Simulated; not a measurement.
Reactions of C2H5ClSi2 (`C#C[SiH]([SiH3])Cl`).

Program: an electronic-structure code. Geometries: PBE0-D4/def2-TZVP. ΔE: electronic, gas phase. CBS: MP2 limit from def2 TZ/QZ plus the TZ coupled-cluster correction, frozen cores. This one scheme is used for every species, atoms too. No spin–orbit coupling; open shells (•) take unrestricted orbitals. Spin–orbit coupling would lower the free atoms: a little for C, Cl, Si. Each species was taken in one conformer, which may not be the lowest.

```csv
reaction,CCSD/CBS(def2) (kJ/mol),CCSD(T)/CBS(def2) (kJ/mol)
`C#C[SiH]([SiH3])Cl` + `BO` → `BO[SiH]([SiH3])Cl` + `C#C`,-54,-50
`C#C[SiH]([SiH3])Cl` + `CC1C=N1` → `[SiH3]C1C=N1` + `C#C[SiH](C)Cl`,-31,-31
`C#C[SiH]([SiH3])Cl` + CH₃OH → `C#C[SiH](Cl)OC` + SiH₄,-115,-113
`C#C[SiH]([SiH3])Cl` + `CCSSC` → `CCSS[SiH3]` + `C#C[SiH](C)Cl`,-110,-110
`C#C[SiH]([SiH3])Cl` + H₂O → `O[SiH]([SiH3])Cl` + `C#C`,-60,-57
`C#C[SiH]([SiH3])Cl` → 2 C• + Cl• + 5 H• + 2 Si•,3497,3555
`C#C[SiH]([SiH3])Cl` → `C#C[SiH]Cl`• + `[SiH3]`•,328,335
`C#C[SiH]([SiH3])Cl` + H–F → `C#C[SiH](F)Cl` + SiH₄,-145,-141
```

Largest T1 diagnostic: 0.024, for `C#C[SiH]Cl`•.

Wall-clock times of runs on species here: PBE0-D4/def2-TZVP vibrational analysis (16 runs), 0.8 s to 9.5 min each. They ran on 2 to 4 threads of various AMD EPYC, Arm Neoverse and Intel Xeon processors (where recorded). Some shared hosts; development build.
